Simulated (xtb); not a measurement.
C2H6Al2F4, singlet, geometry from GFN2-xTB (such geometries of metal compounds can be far from the true shape); GFN2-xTB run with xtb.

A correct input:

Here is a job for xtb.
```
$ xtb mol.xyz --gfn 2 --chrg 0 --uhf 0 --json

# file mol.xyz
14

Al     1.25537555    -0.04520550     0.01841484
Al    -1.25542875     0.04521618     0.01430249
C     -0.08384632     1.75854606    -0.19075182
H      0.88234424     2.03687963     0.27891306
H     -0.80184652     2.46316570     0.25456678
H     -0.00085581     2.03168938    -1.24984540
F      1.95803689     0.04930675     1.50313152
F      2.19298523     0.17648401    -1.31401683
C      0.08446437    -1.75867018    -0.18932952
H     -0.88324881    -2.03669797     0.27737232
H      0.80101176    -2.46299805     0.25878191
H      0.00491839    -2.03250526    -1.24850878
F     -1.96291507    -0.04832707     1.49678753
F     -2.18870037    -0.17734453    -1.32102635
```

It converges to -28.75832 Eh.

Edit:
```diff
-$ xtb mol.xyz --gfn 2 --chrg 0 --uhf 0 --json
+$ xtb mol.xyz --gfn 2 --chrg 0 --uhf 0 --optimise --json
```

**Question.** Predict the outcome of the edited job.

**Answer.** An option is misspelt. The program ignores the option; the run is otherwise unchanged.

Edit:
```diff
 # file mol.xyz
-14
+15
```

**Question.** Predict the outcome of the edited job.

**Answer.** The first line of the XYZ file counts one atom too many. The program stops before any SCF cycle: `-1- Error: Atom number missmatch in xyz file`.

Edit:
```diff
-$ xtb mol.xyz --gfn 2 --chrg 0 --uhf 0 --json
+$ xtb mol.xyz --gfn 2 --json
+# file .CHRG
+1
+
```

**Question.** Predict the outcome of the edited job.

**Answer.** A .CHRG file left from another job sets the charge, as no --chrg was typed. The run ends without an error, but with the wrong result: -28.21227 Eh against -28.75832 Eh for the correct input (342.7 kcal/mol). Signs: gap 6.44 eV in place of 6.18 eV; gradient norm 0.062 Eh/bohr in place of 0.000 Eh/bohr.

Edit:
```diff
-Al     1.25537555    -0.04520550     0.01841484
-Al    -1.25542875     0.04521618     0.01430249
-C     -0.08384632     1.75854606    -0.19075182
-H      0.88234424     2.03687963     0.27891306
-H     -0.80184652     2.46316570     0.25456678
-H     -0.00085581     2.03168938    -1.24984540
-F      1.95803689     0.04930675     1.50313152
-F      2.19298523     0.17648401    -1.31401683
-C      0.08446437    -1.75867018    -0.18932952
-H     -0.88324881    -2.03669797     0.27737232
-H      0.80101176    -2.46299805     0.25878191
-H      0.00491839    -2.03250526    -1.24850878
-F     -1.96291507    -0.04832707     1.49678753
-F     -2.18870037    -0.17734453    -1.32102635
+Al    2.37231597   -0.08542601    0.03479900
+Al   -2.37241651    0.08544620    0.02702779
+C    -0.15844658    3.32317043   -0.36046870
+H     1.66738896    3.84914465    0.52706930
+H    -1.51527032    4.65470857    0.48106149
+H    -0.00161725    3.83933650   -2.36186550
+F     3.70015346    0.09317625    2.84050690
+F     4.14414148    0.33350644   -2.48313193
+C     0.15961453   -3.32340498   -0.35778094
+H    -1.66909835   -3.84880136    0.52415772
+H     1.51369285   -4.65439176    0.48902694
+H     0.00929441   -3.84087829   -2.35933966
+F    -3.70937189   -0.09132493    2.82851850
+F    -4.13604427   -0.33513259   -2.49637800
```

**Question.** Predict the outcome of the edited job.

**Answer.** Coordinates in bohr were typed where the program reads ångström. The run doesn't converge: `-1- scf: Self consistent charge iterator did not converge`.
